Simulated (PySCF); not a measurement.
EPR parameters of C4H4ClF2O

Species: C4H4ClF2O (doublet state).
Structure used (GFN2-xTB), in Å, numbered top down from 1:
```
atom  x, y, z in Å
F1     1.6642   -0.4381   -1.8708
C2     1.1334    0.3919   -0.9738
F3     1.8951    1.4756   -0.8300
C4     0.3587   -0.1193    0.1373
Cl5    1.4788   -0.9263    1.3730
C6    -0.6543    0.8430    0.7674
O7    -1.7380    0.0628    0.2677
C8    -0.8723   -0.9622   -0.2144
H9    -0.6510    1.8607    0.3707
H10   -0.6332    0.8641    1.8594
H11   -1.0157   -1.1690   -1.2773
H12   -0.9645   -1.8838    0.3648
```

The hyperfine couplings belong to this conformer and change with its torsions.

The species is `F[C](F)C1(Cl)COC1` [radical].

Computed with UKS B3LYP, pcH-1 on C Cl F H O, non-relativistic, mean-field spin-orbit, GIAO (PySCF). One conformer (not necessarily the lowest) at the GFN2-xTB geometry, without solvent, vibrations or thermal averaging. The geometry wasn't refined by DFT: couplings that depend on bond lengths, twists or pyramidal angles can differ widely from those at the functional's own minimum. The SCF solution wasn't tested for stability.

* g1, g2, g3: 2.00205, 2.00712, 2.00775
* g_iso: 2.00564
* Form of g: close to axial: the two nearest values differ by 11 % of g3 − g1
* ⟨S²⟩: 0.7540 (exact 0.7500)
* α and β electrons: 36, 35

Isotropic coupling and dipolar principal values T1 to T3, in MHz:

| atom | isotope | a_iso | of which spin–orbit | T1 | T2 | T3 | Mulliken spin population |
| --- | --- | --- | --- | --- | --- | --- | --- |
| F1 | 19F | 190.2 | 1.1 | -224.7 | -195.3 | 419.9 | 0.06 |
| C2 | 13C | 254.3 | 0.1 | -79.2 | -79.1 | 158.2 | 0.79 |
| F3 | 19F | 190.2 | 1.1 | -224.6 | -195.2 | 419.9 | 0.06 |
| C4 | 13C | 72.8 | 0.0 | -6.5 | -0.5 | 7.1 | -0.04 |
| Cl5 | 35Cl | 30.1 | 0.8 | -25.8 | -24.3 | 50.1 | 0.13 |
| C6 | 13C | 5.2 | 0.0 | -1.3 | -1.1 | 2.4 | 0.00 |
| O7 | 17O | -0.9 | 0.0 | -0.3 | -0.1 | 0.3 | 0.00 |
| C8 | 13C | 5.2 | 0.0 | -1.3 | -1.1 | 2.4 | 0.00 |
| H9 | 1H | 0.8 | 0.0 | -4.1 | -3.0 | 7.1 | 0.00 |
| H10 | 1H | 3.7 | 0.0 | -1.9 | -1.2 | 3.1 | 0.00 |
| H11 | 1H | 0.8 | 0.0 | -4.1 | -3.0 | 7.1 | 0.00 |
| H12 | 1H | 3.7 | 0.0 | -1.9 | -1.2 | 3.1 | 0.00 |

Largest spin populations (Mulliken): C2 (+0.79) and Cl5 (+0.13). No atom but C2 exceeds +0.15. The angles at C2 add up to 351.9°, so it is slightly pyramidal.

Axes: g1 points within 8° of the C4–Cl5 bond.

Under fast tumbling the dipolar parts average out, and these isotropic splittings remain: 2 × 19F (F1/F3, I = 1/2, 3 lines) with 6.78 mT, 1 × 35Cl (Cl5, I = 3/2, 4 lines) with 1.07 mT and 2 × 1H (H10/H12, I = 1/2, 3 lines) with 0.13 mT.

Main isotope only: 35Cl (natural samples also hold 24 % 37Cl, magnetic too, which adds its own pattern).

The 13C coupling of C2 (254.3 MHz) shows only in satellite lines or after enrichment, since that isotope makes up about 1.07 % of natural carbon.

Timing: the PySCF run behind this (12 atoms in its input) took 2.3 min on one thread of Intel Xeon at 2.5 GHz, with a peak memory of 0.94 GiB. The host was shared, so the time is rough.
